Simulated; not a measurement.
Es26+, 73 electrons, occupied as [Xe] 4f14 5d5.

Calculated with a radial shooting solver on a logarithmic mesh with Libxc functionals: scalar-relativistic Kohn-Sham, PBEsol, spin-polarised, spherical densities, finite nucleus; open shells are filled with parallel spins first (spin-orbit coupling, left out, can overturn this in heavy ions); Fermi nuclear charge, rms radius 5.85 fm (estimated from 0.836 A^(1/3) + 0.57 fm).

Energy parts (eV):
total: -912274.77
kinetic: 1109955.87
electron-nucleus: -2292530.77
Hartree: 284030.97
exchange-correlation: -13730.85

Orbitals (lengths in bohr, moments of r in powers of bohr):
orbital	occ.	eigenvalue (eV)	<r^4>
1s up	1	-139633.1	1.313e-07
1s down	1	-139633.0	1.313e-07
2s up	1	-27429.95	0.00001730
2s down	1	-27428.28	0.00001730
2p up	3	-22289.96	0.00001707
2p down	3	-22288.48	0.00001707
3s up	1	-7589.711	0.0006068
3s down	1	-7588.890	0.0006067
3p up	3	-6185.940	0.0007679
3p down	3	-6185.065	0.0007677
3d up	5	-5102.895	0.0005985
3d down	5	-5101.580	0.0005984
4s up	1	-2498.562	0.01165
4s down	1	-2497.017	0.01164
4p up	3	-2038.710	0.01670
4p down	3	-2037.234	0.01665
4d up	5	-1624.776	0.02020
4d down	5	-1623.024	0.02011
4f up	7	-1205.669	0.01981
4f down	7	-1203.856	0.01962
5s up	1	-1050.707	0.1630
5s down	1	-1043.562	0.1616
5p up	3	-891.9937	0.2436
5p down	3	-883.8064	0.2427
5d up	5	-735.3647	0.3528
5d down	0	-726.8555	0.3542

The highest occupied level is 5d up at -735.36 eV. The spin density at the nucleus is -206.7 e/bohr^3 (1s -7.7, 2s -53.1, 3s 6.6, 4s 38.1, 5s -190.5). For comparison, the ionisation energy in NIST's Atomic Spectra Database is 738 eV (theoretical). In exact Kohn-Sham theory the highest level is minus the ionisation energy, but local and semilocal functionals leave it too shallow, through self-interaction and a potential that decays too fast; potentials with the right tail come closer.

The run behind this took 0.25 s of wall time on one thread (processor not recorded).
